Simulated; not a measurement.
Ar2+, 16 electrons, occupied as [Ne] 3s2 3p3 3d1 (not the ground configuration). Method: non-relativistic Kohn-Sham, PBE, spin-unpolarised, spherical densities, point nucleus; computed with a radial shooting solver on a logarithmic mesh with Libxc functionals.

Radial electron density D(r) = 4 pi r^2 rho(r):

| r (bohr) | D(r) (e/bohr) |
|---|---|
| 0.008573 | 2.612 |
| 0.009666 | 3.192 |
| 0.01099 | 3.933 |
| 0.01239 | 4.754 |
| 0.01408 | 5.779 |
| 0.01587 | 6.887 |
| 0.01804 | 8.231 |
| 0.02034 | 9.636 |
| 0.02312 | 11.27 |
| 0.02607 | 12.90 |
| 0.02963 | 14.67 |
| 0.0334 | 16.31 |
| 0.03796 | 17.93 |
| 0.04315 | 19.30 |
| 0.04865 | 20.25 |
| 0.05529 | 20.80 |
| 0.06234 | 20.81 |
| 0.07085 | 20.27 |
| 0.07989 | 19.31 |
| 0.0908 | 17.94 |
| 0.1024 | 16.55 |
| 0.1164 | 15.27 |
| 0.1312 | 14.52 |
| 0.1491 | 14.44 |
| 0.1681 | 15.12 |
| 0.1911 | 16.52 |
| 0.2154 | 18.18 |
| 0.2448 | 19.85 |
| 0.2761 | 20.81 |
| 0.3138 | 20.77 |
| 0.3538 | 19.52 |
| 0.4021 | 17.02 |
| 0.4533 | 13.93 |
| 0.5152 | 10.47 |
| 0.5856 | 7.470 |
| 0.6603 | 5.495 |
| 0.7504 | 4.423 |
| 0.8461 | 4.232 |
| 0.9616 | 4.503 |
| 1.084 | 4.788 |
| 1.232 | 4.792 |
| 1.389 | 4.394 |
| 1.579 | 3.615 |
| 1.78 | 2.732 |
| 2.024 | 1.832 |
| 2.282 | 1.153 |
| 2.593 | 0.6469 |
| 2.924 | 0.3526 |
| 3.323 | 0.1742 |
| 3.747 | 0.08554 |
| 4.258 | 0.03749 |
| 4.801 | 0.01584 |
| 5.457 | 0.005541 |
| 6.153 | 0.001768 |
| 6.993 | 0.0004266 |

D(r) has 3 maxima, at r = 0.0589, 0.294, 1.16 bohr, and minima at 0.142, 0.826 bohr, inside which lie 2.18, 10.43 electrons.

Timing: the run behind this took 0.13 s of wall time on one thread (processor not recorded).
